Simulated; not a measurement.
The numbers below are computed, except where a source is named.
At50+, configuration [Ar] 3d10 4s2 4p5.

Code: a radial shooting solver on a logarithmic mesh with Libxc functionals. Model: scalar-relativistic Kohn-Sham, exchange-only LDA, spin-polarised, spherical densities, point nucleus; open shells are filled with parallel spins first (spin-orbit coupling, left out, can overturn this in heavy ions).

Energy parts (eV):
| part | energy |
|---|---|
| total | -572078.40 |
| kinetic | 660841.32 |
| electron-nucleus | -1334072.26 |
| Hartree | 109001.14 |
| exchange | -7848.59 |

Orbitals (lengths in bohr, moments of r in powers of bohr; <r^-3> diverges for s and p1/2; r(max) is where P^2 peaks):
orbital	occ.	eigenvalue (eV)	<r^-3>	r(max)
1s up	1	-98518.69	-	0.009299
1s down	1	-98517.31	-	0.009299
2s up	1	-20017.17	-	0.05431
2s down	1	-20016.32	-	0.05431
2p up	3	-17422.41	34240	0.04554
2p down	3	-17421.27	34230	0.04554
3s up	1	-6767.782	-	0.1522
3s down	1	-6766.528	-	0.1522
3p up	3	-6026.886	8354	0.1528
3p down	3	-6025.504	8355	0.1528
3d up	5	-5332.054	995.0	0.1240
3d down	5	-5330.793	995.2	0.1240
4s up	1	-3211.973	-	0.3228
4s down	1	-3207.334	-	0.3227
4p up	3	-2935.438	2833	0.3351
4p down	2	-2930.804	2834	0.3350
4d up	0	-2660.212	332.5	0.3276
4d down	0	-2655.778	332.8	0.3275
5s up	0	-1867.180	-	0.5713
5s down	0	-1864.859	-	0.5716

The highest occupied level is 4p down at -2930.8 eV. The density falls to 0.001 e/bohr^3 at r = 0.87 bohr. Summed over all electrons, <r^2> = 1.437 bohr^2, which gives a Langevin (diamagnetic) susceptibility term of -1.14 x 10^-6 cm^3/mol.

Time and hardware: the run behind this needed 0.21 s of wall time on one thread (processor not recorded).
